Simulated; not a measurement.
Two isomers of CH5BFNSi: A = `FC1NB[SiH2]1`, B = `FCB1N[SiH2]1`.

Calculated with an electronic-structure code (gas phase, PBE0-D4/def2-TZVP geometries, no zero-point term in ΔE). CCSD(T)/CBS is the MP2 limit (def2-TZVPP, def2-QZVPP) plus CCSD(T) − MP2 in def2-TZVPP, frozen cores. Functionals use def2-TZVPP. B3LYP here is the variant with VWN-RPA as its local correlation; programs differ in this. One conformer a species, not always the lowest. Close contacts that the SMILES don't draw, and that count in the energies: Si···N 2.41 Å in `FC1NB[SiH2]1`.

Problem. Which is lower in electronic energy at CCSD(T)/CBS, and by how much? (Best estimate.)

Solution. The program gave: B, by 2.9 kcal/mol.

Problem. Give E(B) − E(A) in kcal/mol with r2SCAN-D4, HF/def2-TZVPP, B2PLYP, MP2/def2-TZVPP, PBE0-D4, B3LYP-D4, B3LYP. (An estimate is asked.)

Solution. Computed: r2SCAN-D4 -4.2, HF/def2-TZVPP -3.4, B2PLYP -4.1, MP2/def2-TZVPP -3.8, PBE0-D4 -2.6, B3LYP-D4 -3.7, B3LYP -4.6. None reverses the order clearly.

Largest T1 diagnostic: 0.014.

The D4 term adds +0.8 kcal/mol with B3LYP and +0.4 kcal/mol with PBE0; it sums over pairs of atoms, weighted by their polarisabilities, and B3LYP, whose exchange is more repulsive, gets the larger term.

Wall times of runs on species here (10 atoms): PBE0-D4/def2-TZVPP single point (2 runs), 0.85 to 2.3 s each; r2SCAN-D4/def2-TZVPP single point (2 runs), 1.4 to 4.1 s each; MP2/def2-QZVPP single point (2 runs), 6 to 16 s each; CCSD(T)/def2-TZVPP single point (2 runs), 26 to 98 s each. They ran on 4 threads of AMD EPYC 9R45 or Arm Neoverse V1. The hosts were shared, and the program was a development build.
